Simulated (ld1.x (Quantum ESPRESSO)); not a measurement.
Ranking RRKJ potentials for francium

All share these settings but for the change named:

| Quantity | Value |
| --- | --- |
| Element | Fr |
| Generator | ld1.x (Quantum ESPRESSO) 7.5 |
| Type | norm-conserving RRKJ (Kleinman–Bylander form) |
| Functional | LDA (PZ) |
| Relativity | scalar-relativistic |
| Frozen core | [Xe] 4f14 5d10 |
| Valence charge | 9 |
| Reference configuration | 6s2 6p6 6d0 7s0 7p0 (charge +1) |
| Partial waves | 6s (bound): rc 2.80 bohr; 6p (bound): rc 3.25 bohr; 6d (bound, empty): rc 3.60 bohr |
| Local potential | the d channel |
| Core correction | none |
| rho0 | 0.001 |

Cutoff: the first of the cutoffs (Ry, on a coarse ladder) from which the occupation-weighted sum of valence levels, in a spherical-Bessel basis at the reference potential, stays within 10 and 1 mRy of its value at 400 Ry; the density cutoff is not measured.

The base gives 18 Ry.

Of 7 variants that were run, those that failed, showed a ghost or another fault, or gave nearly equal values are left out.

A variant can come out equal or close to the base.

Task: Rank these variants from softest to hardest (loose cutoff).
A. all radii scaled by about 0.76 (s 2.14, p 2.48, d 2.74 bohr)
B. all radii scaled by about 1.08 (s 3.04, p 3.52, d 3.90 bohr)
C. all radii scaled by about 1.24 (s 3.48, p 4.04, d 4.46 bohr)
D. all radii scaled by about 1.18 (s 3.30, p 3.84, d 4.24 bohr)
E. all radii scaled by about 1.40 (s 3.92, p 4.54, d 5.04 bohr)

Result: E (10 Ry), C (12 Ry), D (15 Ry), B (18 Ry), A (30 Ry).

Cost: 6 timed runs behind this took 3 to 9.4 s of wall time each (median 6.5 s), on one thread (processor not recorded).
